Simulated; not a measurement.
The numbers below are computed, except where a source is named.
Ionisation ladder of niobium, from Nb XXVIII to Nb XXX. Each ion is in the ground configuration listed by NIST, and IE = E(next ion) - E(this ion). Code: a radial shooting solver on a logarithmic mesh with Libxc functionals. Model: scalar-relativistic Kohn-Sham, PBE, spin-polarised, spherical densities, finite nucleus; open shells are filled with parallel spins first (spin-orbit coupling, left out, can overturn this in heavy ions); Fermi nuclear charge, rms radius 4.324 fm.

| species | configuration | E (hartree) | IE, Delta-SCF (eV) | <r> HOMO (bohr) | IE, NIST (eV) | kind | error (eV) |
|---|---|---|---|---|---|---|---|
| Nb XXVIII | [Ne] 3s2 3p2 | -3306.55111 | 1429.0 | 0.374 | 1439 | semi-emp. | -10.0 |
| Nb XXIX | [Ne] 3s2 3p1 | -3254.03659 | 1487.1 | 0.371 | 1488 | semi-emp. | -0.9 |
| Nb XXX | [Ne] 3s2 | -3199.38715 | 1626.2 | 0.380 | 1626 | semi-emp. | +0.3 |

Reference values: NIST Atomic Spectra Database (exp. = measured, semi-emp. = semi-empirical, theory = theoretical value adopted there). The ionisation energy per charge of the ion left behind rises most, in proportion, at Nb XXX ([Ne] 3s2), from 51.279 to 54.206 eV. Against the entries that are not theoretical the mean signed error is -0.2 % and the largest -0.7 %. Open shells are spherical and high-spin; term and fine-structure splittings are not resolved.

Cost: 4 timed runs behind this needed 0.12 to 5.3 s of wall time each, on one thread (processor not recorded).
